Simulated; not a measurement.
Molecule: C6H13N, net charge 0, singlet state. 
Coordinates optimised at B3LYP-D3(BJ)/def2-TZVP:
```xyz
20

C     -1.8937     0.1557     0.0009
C     -1.2277    -1.2159     0.1234
C      0.1906    -1.0968     0.6822
C      1.0496    -0.1478    -0.1516
C      0.3808     1.2213    -0.2608
C     -1.0364     1.1162    -0.8253
N      2.3675    -0.0029     0.4704
H     -2.0382     0.5751     1.0027
H     -2.8870     0.0563    -0.4439
H     -1.8258    -1.8732     0.7590
H     -1.1913    -1.6875    -0.8651
H      0.6653    -2.0821     0.7260
H      0.1600    -0.7146     1.7075
H      1.1142    -0.5674    -1.1701
H      0.3554     1.6673     0.7386
H      0.9905     1.8811    -0.8861
H     -0.9907     0.7581    -1.8598
H     -1.4994     2.1052    -0.8593
H      2.9592     0.6063    -0.0837
H      2.8356    -0.9005     0.5292
```

Wanted: vertical ionisation energy (to the doublet state of charge +1; each state is the SCF solution reached for its spin), in eV. Correlated levels leave the core frozen unless marked. UHF or UKS for open shells. No spin-orbit coupling. No relativistic terms. 

```
level                 program  vertical ionisation energy (eV)
--------------------  -------  -------------------------------
HF/aug-cc-pVDZ        unnamed                             7.96
HF/aug-cc-pVTZ        unnamed                             7.96
SVWN5/def2-TZVPD      unnamed                             8.92
PBE/def2-TZVPD        unnamed                             8.79
r2SCAN/def2-TZVPD     unnamed                             8.88
B3LYP/def2-TZVPD      unnamed                             9.10
PBE0/def2-TZVPD       unnamed                             9.03
BHLYP/def2-TZVPD      unnamed                             9.04
CAM-B3LYP/def2-TZVPD  unnamed                             9.21
wB97M-V/def2-TZVPD    unnamed                             9.23
wB97X-V/def2-TZVPD    unnamed                             9.22
B2PLYP/def2-TZVPD     unnamed                             9.18
MP2/aug-cc-pVDZ       unnamed                             9.38
RI-MP2/aug-cc-pVTZ    unnamed                             9.53
SCS-MP2/aug-cc-pVDZ   unnamed                             9.32
CCSD/aug-cc-pVDZ      unnamed                             9.13
CCSD(T)/aug-cc-pVDZ   unnamed                             9.18
```
